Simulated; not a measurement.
Values are calculated unless marked as measured or tabulated.
Excited configurations of U I: one electron is placed in a higher orbital outside [Rn] 5f3 7s2. The ground configuration is [Rn] 5f3 6d1 7s2. Code: a radial shooting solver on a logarithmic mesh with Libxc functionals. Model: scalar-relativistic Kohn-Sham, PBEsol, spin-polarised, spherical densities, finite nucleus; open shells are filled with parallel spins first (spin-orbit coupling, left out, can overturn this in heavy ions); Fermi nuclear charge, rms radius 5.8571 fm. Excitation = E - E(ground); binding = E(ion) - E, where the ion is the core of charge +1; n* = 1/sqrt(2 binding) in atomic units, and the quantum defect is n - n*.

outer orbital  excitation (eV)  binding (eV)     n*  eigenvalue (eV)  <r> (bohr)
6f                       4.796         0.966  3.753           -0.458       16.24
7p                       1.789         3.972  1.851           -2.182       5.405
7d                       4.200         1.562  2.951           -0.793       10.93
7f                       5.080         0.682  4.468           -0.390       27.46

The Delta-SCF ionisation energy is 5.762 eV (NIST Atomic Spectra Database: 6.194 eV, measured). Self-interaction in the functional shifts the binding energies and quantum defects, so they are the method's values and not measured ones. Open shells are spherical and high-spin; term and fine-structure splittings are not resolved. Spin-orbit splitting is averaged out at the scalar-relativistic level.

Run times: 6 timed runs behind this took 0.35 to 0.54 s of wall time each (median 0.39 s), on one thread (processor not recorded).
